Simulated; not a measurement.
Harmonic frequencies (cm⁻¹) at PBE0-D4/def2-TZVP from the program: 180, 226, 313, 613, 700, 707, 745, 784, 925, 940, 963, 1010, 1017, 1028, 1060, 1067, 1158, 1192, 1241, 1247, 1433, 1458, 2584, 2589, 2678, 2679, 2955, 2957, 3206, 3216.

Each molecule was computed in one conformer, which needn't be the lowest.

Task: Which molecule is it?
A. `BB(C)C`
B. `BC(B)C`
C. `BCCB`
D. `BBCC`

Result: C.

Wall times of runs on species here: PBE0-D4/def2-TZVP vibrational analysis (4 runs), 2.3 to 3.3 min each. They ran on 2 threads of various Arm Neoverse and Intel Xeon processors. Shared hosts; development build.
